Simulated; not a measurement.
Am74+, 21 electrons, occupied as [Ar] 3d2 6f1 (not the ground configuration). All-electron calculation, Dirac Kohn-Sham, PBE, spin-unpolarised, spherical densities, point nucleus; open shells fill j = l - 1/2 first. Program: a radial shooting solver on a logarithmic mesh with Libxc functionals.

Normalised radial functions P(r) = r R(r) (large component), r in bohr:

```
   r/bohr * 3p1/2, o 3p3/2 (the largest magnitude, 3.04, reaches the edge; | marks zero, & curves that meet)
 0.001499                             o *
 0.001952                             o *
 0.002521                             |o *
 0.003283                             |o *
  0.00424                             | o  *
 0.005521                             |  o  *
 0.007132                             |   o   *
 0.009287                             |     o   *
    0.012                             |       o   *
  0.01562                             |          o  *
  0.02034                             |             o *
  0.02628                             |               o*
  0.03421                             |             * o
   0.0442                             |      *     o
  0.05755                          *  |    o
  0.07434              *       o      |
   0.0968    *     o                  |
    0.125  *o                         |
   0.1628      o *                    |
   0.2103              o   *          |
   0.2739                       o *   |
   0.3538                            &|
   0.4606                             &
   0.5998                             &
   0.7748                             &
    1.009                             &
    1.303                             &
    1.697                             &
```

3p1/2: eigenvalue -11207.5 eV, 1 radial node at r = 0.0534 bohr, <r> = 0.124 bohr, 90 % of the charge inside 0.188 bohr. 3p3/2: eigenvalue -10013.8 eV, 1 radial node at r = 0.0640 bohr, <r> = 0.141 bohr, 90 % of the charge inside 0.209 bohr.

The calculation behind this took 0.07 s of wall time on one thread (processor not recorded).
